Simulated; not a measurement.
**Molecular dynamics, step by step**

CH5AlClN, closed shell, r2SCAN-D4/STO-3G. Settings (timestep in fs, temperature in K; T counts 21 degrees of freedom):

```yaml
hamiltonian: {xc: r2scan, dispersion: d4}
md: {n_steps: 40, timestep: 0.5, temperature: 1000, ensemble: nvt_nose_hoover, seed: 480, initial_velocities: maxwell_boltzmann}
```

Start, the saddle point found with PBE0-D4 in triple zeta (not stationary at another level):

Al1  (-0.852, -0.094, -0.733)
C2  (0.722, 0.639, 0.546)
N3  (-0.528, -1.661, -0.233)
H4  (0.381, -0.586, 0.416)
Cl5  (-1.741, 1.509, -1.733)
H6  (0.088, 1.329, 1.109)
H7  (1.234, 1.172, -0.260)
H8  (1.506, 0.313, 1.234)
H9  (-0.808, -2.621, -0.347)
(Å)

```tsv
step	time (fs)	potential energy less the start (meV)	kinetic energy (meV)	T (K)
0	0.00	0.0	904.8	1000
2	1.00	89.7	816.8	903
4	2.00	179.5	727.5	804
6	3.00	225.9	682.0	754
8	4.00	181.2	727.9	804
10	5.00	-11.0	920.0	1017
12	6.00	-343.5	1251.7	1383
14	7.00	-781.0	1688.9	1867
16	8.00	-1303.3	2206.8	2439
18	9.00	-1729.4	2628.6	2905
20	10.00	-1990.3	2893.4	3198
22	11.00	-2272.3	3161.3	3494
24	12.00	-2172.4	3057.7	3379
26	13.00	-1758.8	2647.1	2926
28	14.00	-1539.7	2425.8	2681
30	15.00	-1794.4	2672.1	2953
32	16.00	-2458.2	3320.1	3669
34	17.00	-3157.9	3995.0	4415
36	18.00	-3304.4	4118.2	4551
38	19.00	-2880.6	3697.3	4086
40	20.00	-2970.2	3750.0	4144
```

Step 22, positions (Å) and forces (eV/Å):

```csv
atom,x,y,z,Fx,Fy,Fz
Al1,-0.870,-0.079,-0.720,3.621,3.276,3.254
C2,0.661,0.667,0.487,-2.046,2.251,-1.273
N3,-0.506,-1.594,-0.272,-0.621,-3.482,-0.292
H4,0.221,-1.614,0.411,1.581,1.149,1.401
Cl5,-1.716,1.485,-1.701,-1.010,0.304,-0.996
H6,0.227,1.693,0.598,0.724,-0.274,0.714
H7,1.436,0.874,-0.258,0.695,-0.231,0.180
H8,1.165,0.409,1.479,-1.232,-0.359,-1.605
H9,-0.647,-2.572,-0.336,-1.713,-2.634,-1.384
```

Step 24, positions (Å) and forces (eV/Å):

```json
{"atom": "Al1", "x": "-0.868", "y": "-0.073", "z": "-0.715", "Fx": "3.790", "Fy": "3.094", "Fz": "3.358"}
{"atom": "C2", "x": "0.644", "y": "0.673", "z": "0.472", "Fx": "-0.532", "Fy": "2.940", "Fz": "-1.033"}
{"atom": "N3", "x": "-0.505", "y": "-1.595", "z": "-0.276", "Fx": "1.965", "Fy": "-6.479", "Fz": "2.396"}
{"atom": "H4", "x": "0.258", "y": "-1.773", "z": "0.480", "Fx": "-1.113", "Fy": "2.263", "Fz": "-1.253"}
{"atom": "Cl5", "x": "-1.715", "y": "1.484", "z": "-1.699", "Fx": "-1.094", "Fy": "0.357", "Fz": "-1.086"}
{"atom": "H6", "x": "0.293", "y": "1.753", "z": "0.545", "Fx": "0.403", "Fy": "-0.960", "Fz": "1.036"}
{"atom": "H7", "x": "1.482", "y": "0.898", "z": "-0.249", "Fx": "-0.114", "Fy": "-0.976", "Fz": "0.781"}
{"atom": "H8", "x": "1.115", "y": "0.367", "z": "1.511", "Fx": "-1.511", "Fy": "0.245", "Fz": "-2.561"}
{"atom": "H9", "x": "-0.653", "y": "-2.612", "z": "-0.355", "Fx": "-1.793", "Fy": "-0.484", "Fz": "-1.639"}
```

Step 36, positions (Å) and forces (eV/Å):

```tsv
atom	x	y	z	Fx	Fy	Fz
Al1	-0.828	-0.022	-0.661	3.288	-1.557	2.387
C2	0.557	0.760	0.364	1.641	1.731	-2.069
N3	-0.471	-1.713	-0.263	-4.612	0.445	-5.051
H4	0.077	-2.103	0.437	2.470	-0.529	3.068
Cl5	-1.714	1.476	-1.695	-1.443	0.334	-1.323
H6	0.614	1.838	0.480	-1.402	0.494	0.998
H7	1.591	0.717	-0.029	-0.354	-1.419	-0.528
H8	0.594	0.236	1.272	0.196	-0.390	2.239
H9	-0.938	-2.556	-0.709	0.217	0.891	0.278
```

Last step (40):

```xyz
9
angstrom
Al -0.8042 -0.0062 -0.6358
C 0.5399 0.8042 0.3185
N -0.4680 -1.7733 -0.2671
H 0.0272 -2.1056 0.4450
Cl -1.7171 1.4745 -1.6960
H 0.6299 1.8335 0.5480
H 1.5651 0.5312 0.0479
H 0.4073 0.2088 1.2239
H -1.0472 -2.4063 -0.8399
```

The run took about 27 s on 4 CPU threads of an Arm Neoverse V2 (shared host).
